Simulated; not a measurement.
Values are calculated unless marked as measured or tabulated.
Question: The table gives one normalised radial function P(r) = r R(r) of Pu54+ in [Kr] 4d4 (r in bohr). Level of theory: non-relativistic Kohn-Sham, LB94 model potential, spin-polarised, spherical densities, point nucleus; open shells are filled with parallel spins first (spin-orbit coupling, left out, can overturn this in heavy ions); relativity is left out, which matters for an element this heavy (a radial shooting solver on a logarithmic mesh with Libxc functionals).

r           P
0.001572   0.0113
0.002236   0.0221
0.003205   0.0434
0.004593   0.0834
0.006584   0.1557
0.009437   0.2783
0.01353    0.4663
0.01939    0.7076
0.02757    0.9115
0.03951    0.8810
0.05664    0.3419
0.08118   -0.6744
0.1164    -1.3351
0.1668    -0.4548
0.239      1.4816
0.3399     2.0765
0.4872     0.9617
0.6983     0.1388
1.001      0.0043

Which n and l does it have? It may be an empty orbital.

Answer: n = 4, l = 1: the number of nodes gives n - l - 1 = 2, the rise at small r (about r^(l+1)) gives l, and the extent must fit the shell. The curve is that of 4p up; the table hardly tells the two spins apart. 4p up: eigenvalue -3458.4 eV, 2 radial nodes at r = 0.0647, 0.182 bohr, <r> = 0.317 bohr, 90 % of the charge inside 0.450 bohr.

The run behind this took 0.28 s on one thread (processor not recorded).
